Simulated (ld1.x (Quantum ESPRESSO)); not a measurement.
## Pseudopotential generation for Os: TM, PBEsol, fully relativistic.

Os (Z = 76), norm-conserving Troullier–Martins (Kleinman–Bylander form), made with ld1.x (Quantum ESPRESSO) 7.5 (PBEsol, fully relativistic). Core [Kr] 4d10 4f14, reference 5s2 5p6 5d6 6s0.5 6p0 (charge +1.5). Waves: 5p (bound): rc 1.60 bohr; 5d (bound): rc 1.50 bohr; 5s (bound): rc 1.00 bohr. Local part: the s channel. Core correction: a·sin(br)/r model core inside 0.60 bohr.

Open shells are filled in proportion to 2j + 1 (rel_dist='average').

Occupied shells without a wave of their own: 6s. They enter only through the test configuration that unscreens the potential, and ld1.x also counts them in the model core charge.

All-electron outer shells of the reference configuration (PBEsol, scalar-relativistic, ld1.x):

```csv
shell,level (eV),outermost node (bohr),outermost maximum (bohr)
5s,-104.09,0.51,0.91
4f,-64.50,–,0.40
5p,-63.39,0.55,1.03
5d,-18.47,0.60,1.36
6s,-16.93,1.20,2.36
6p,-10.28,1.42,2.99
```

(1) What does a ghost test show?

Answers

(1) Ghost state, extra bound levels that the all-electron valence spectrum of the same l lacks: p1/2 at -34.1 eV. A true bound ghost makes a file unfit for plane-wave use.

Its largest configuration-test error is +163 meV (5s2 5p6 5d5 6s2 6p0). 2 of 7 tests not solved or not reliable. Not counted: 5s2 5p6 5d6 6s0 6p1 (solver errors, printed error -361 meV); 5s2 5p6 5d6 6s0 6p2 (solver errors, printed error -12.8 eV).

ld1.x takes every shell without a wave as core, so the model core holds the 6s electrons as well and exchange and correlation see them twice. This cancels in the reference configuration, but the file is broken for other ones, and its errors say nothing about a proper core correction.

Time and hardware: the run behind this took 2.3 s of wall time on one thread (processor not recorded).
